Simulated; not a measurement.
Reactions of C3H10Si2, SMILES `CC1([SiH3])C[SiH2]1`.

Program: an electronic-structure code. Geometries: PBE0-D4/def2-TZVP. ΔE: electronic, gas phase. CBS: MP2 limit from def2 TZ/QZ plus the TZ coupled-cluster correction, frozen cores. This one scheme is used for every species, atoms too. DFT in def2-TZVPP. No spin–orbit coupling; open shells (•) take unrestricted orbitals. Spin–orbit coupling would lower the free atoms: a little for C, Si. Each species was taken in one conformer, which may not be the lowest.

```csv
reaction,CCSD(T)/CBS(def2) (kJ/mol)
`CC1([SiH3])C[SiH2]1` + HCl → `CC1(Cl)C[SiH2]1` + SiH₄,65
`CC1([SiH3])C[SiH2]1` + HCl → `[SiH3]C1(Cl)C[SiH2]1` + CH₄,?
`CC1([SiH3])C[SiH2]1` → `C[SiH]1C[SiH2]C1`,-175
`CC1([SiH3])C[SiH2]1` + `C[O][AlH][SH]` → `C[O][AlH][S][SiH3]` + `CC1C[SiH2]1`,?
`CC1([SiH3])C[SiH2]1` → `C[SiH2]/C=C/[SiH3]`,-65
`CC1([SiH3])C[SiH2]1` → `[SiH3]C[SiH]1CC1`,-34
`CC1([SiH3])C[SiH2]1` → 3 C• + 10 H• + 2 Si•,5327
`CC1([SiH3])C[SiH2]1` + `CC[SiH2]O` → `CC[SiH2]O[SiH3]` + `CC1C[SiH2]1`,?
`CC1([SiH3])C[SiH2]1` → `CC1C[SiH2]1` + `[SiH2]`,247
`CC1([SiH3])C[SiH2]1` → `C=C(C)[SiH2][SiH3]`,-34
```

(1) Fill in the missing values. (Estimate.)

Largest T1 diagnostic: 0.014, for `[SiH2]`.

Results:

(1) Computed: `CC1([SiH3])C[SiH2]1` + HCl → `[SiH3]C1(Cl)C[SiH2]1` + CH₄: +20.2 kJ/mol; `CC1([SiH3])C[SiH2]1` + `C[O][AlH][SH]` → `C[O][AlH][S][SiH3]` + `CC1C[SiH2]1`: -50.0 kJ/mol; `CC1([SiH3])C[SiH2]1` + `CC[SiH2]O` → `CC[SiH2]O[SiH3]` + `CC1C[SiH2]1`: -95.2 kJ/mol.

Wall-clock times of runs on species here (2 to 15 atoms): PBE0-D4/def2-TZVPP single point (16 runs), 0.2 to 6 s each on 2 to 4 threads, plus one NVIDIA H100 GPU for one of the runs; CCSD(T)/def2-TZVPP single point (16 runs), 0.25 s to 22 min each on 2 to 4 threads, plus one NVIDIA H100 GPU for one of the runs. They ran on various AMD EPYC, Arm Neoverse and Intel Xeon processors (where recorded). Some hosts and some GPUs were shared, and the program was a development build.
